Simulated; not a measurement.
Species: Mt. Configuration: [Rn] 5f14 6d7 7s2 (a chosen configuration; the ground configuration is not known). Calculated with a radial shooting solver on a logarithmic mesh with Libxc functionals: scalar-relativistic Kohn-Sham, r2SCAN, spin-polarised, spherical densities, finite nucleus; open shells are filled with parallel spins first (spin-orbit coupling, left out, can overturn this in heavy ions); meta-GGA in the generalised Kohn-Sham scheme; Fermi nuclear charge, rms radius 6.02 fm (estimated from 0.836 A^(1/3) + 0.57 fm); hard spherical wall at 8 bohr.

Normalised radial functions P(r) = r R(r), r in bohr:

r	7s up	7p down
0.001596	0.0566	0.0027
0.00218	0.0620	0.0042
0.002954	0.0649	0.0066
0.004036	0.0634	0.0104
0.005513	0.0547	0.0159
0.007532	0.0361	0.0237
0.01021	0.0069	0.0335
0.01395	-0.0326	0.0448
0.01905	-0.0722	0.0539
0.02582	-0.0923	0.0542
0.03528	-0.0695	0.0367
0.04819	0.0074	-0.0036
0.06584	0.1015	-0.0538
0.08923	0.1211	-0.0745
0.1219	0.0017	-0.0260
0.1665	-0.1568	0.0698
0.2275	-0.1142	0.0957
0.3083	0.1362	-0.0181
0.4212	0.2263	-0.1422
0.5755	-0.0793	-0.0641
0.7862	-0.3609	0.1543
1.065	-0.1689	0.2301
1.456	0.3422	0.0468
1.989	0.6893	-0.2646
2.695	0.6649	-0.5042
3.682	0.4103	-0.5633
5.03	0.1623	-0.4318
6.872	0.0330	-0.1681

7s up: eigenvalue -8.987 eV, 6 radial nodes at r = 0.0108, 0.0470, 0.122, 0.264, 0.541, 1.19 bohr, <r> = 2.62 bohr, 90 % of the charge inside 3.83 bohr. 7p down (empty): eigenvalue 0.041 eV, 5 radial nodes at r = 0.0471, 0.133, 0.298, 0.633, 1.53 bohr, <r> = 3.90 bohr, 90 % of the charge inside 5.61 bohr.

The calculation behind this took 0.35 s on one thread (processor not recorded).
